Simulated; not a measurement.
Pa4+, configuration [Rn] 5f0.75 6d0.25 (fractional occupations, a model configuration). Method: scalar-relativistic Kohn-Sham, PW91, spin-polarised, spherical densities, finite nucleus; open shells are filled with parallel spins first (spin-orbit coupling, left out, can overturn this in heavy ions); Fermi nuclear charge, rms radius 5.6995 fm; computed with a radial shooting solver on a logarithmic mesh with Libxc functionals.

Radial electron density D(r) = 4 pi r^2 rho(r):

| r (bohr) | D(r) (e/bohr) | spin D(r) |
|---|---|---|
| 0.00185 | 44.75 | -0.0000410 |
| 0.002154 | 53.10 | -0.0000481 |
| 0.002507 | 62.44 | -0.0000559 |
| 0.002919 | 72.62 | -0.0000641 |
| 0.003398 | 83.41 | -0.0000725 |
| 0.003956 | 94.43 | -0.0000808 |
| 0.004605 | 105.2 | -0.0000886 |
| 0.005361 | 114.9 | -0.0000957 |
| 0.006191 | 122.6 | -0.000102 |
| 0.007208 | 128.2 | -0.000108 |
| 0.008391 | 130.9 | -0.000117 |
| 0.009768 | 130.2 | -0.000129 |
| 0.01137 | 126.7 | -0.000151 |
| 0.01324 | 121.6 | -0.000186 |
| 0.01541 | 116.9 | -0.000239 |
| 0.01794 | 115.2 | -0.000309 |
| 0.02089 | 119.0 | -0.000383 |
| 0.02432 | 129.4 | -0.000428 |
| 0.02831 | 145.1 | -0.000383 |
| 0.03269 | 161.5 | -0.000176 |
| 0.03806 | 174.6 | 0.000322 |
| 0.04431 | 178.1 | 0.00121 |
| 0.05158 | 170.1 | 0.00258 |
| 0.06005 | 155.2 | 0.00447 |
| 0.0699 | 142.9 | 0.00706 |
| 0.08138 | 142.3 | 0.0109 |
| 0.09474 | 154.3 | 0.0171 |
| 0.1103 | 168.3 | 0.0279 |
| 0.1284 | 169.0 | 0.0460 |
| 0.1483 | 151.3 | 0.0710 |
| 0.1726 | 123.1 | 0.104 |
| 0.201 | 104.8 | 0.136 |
| 0.234 | 107.1 | 0.155 |
| 0.2724 | 119.3 | 0.144 |
| 0.3171 | 120.5 | 0.101 |
| 0.3691 | 101.5 | 0.0403 |
| 0.4297 | 72.62 | -0.00130 |
| 0.5003 | 50.48 | 0.0178 |
| 0.5824 | 40.90 | 0.120 |
| 0.678 | 37.51 | 0.287 |
| 0.783 | 32.86 | 0.455 |
| 0.9115 | 25.08 | 0.584 |
| 1.061 | 17.61 | 0.633 |
| 1.235 | 12.81 | 0.613 |
| 1.438 | 10.13 | 0.550 |
| 1.674 | 7.896 | 0.465 |
| 1.949 | 5.396 | 0.367 |
| 2.269 | 3.027 | 0.263 |
| 2.642 | 1.352 | 0.165 |
| 3.075 | 0.4786 | 0.0876 |
| 3.552 | 0.1463 | 0.0411 |
| 4.135 | 0.03379 | 0.0154 |
| 4.813 | 0.006126 | 0.00407 |
| 5.603 | 0.0008655 | 0.000721 |

D(r) has 4 maxima, at r = 0.00880, 0.0429, 0.119, 0.297 bohr, and minima at 0.0175, 0.0757, 0.213 bohr, inside which lie 1.84, 10.82, 30.11 electrons.

Time and hardware: the calculation behind this took 0.28 s of wall time on one thread (processor not recorded).
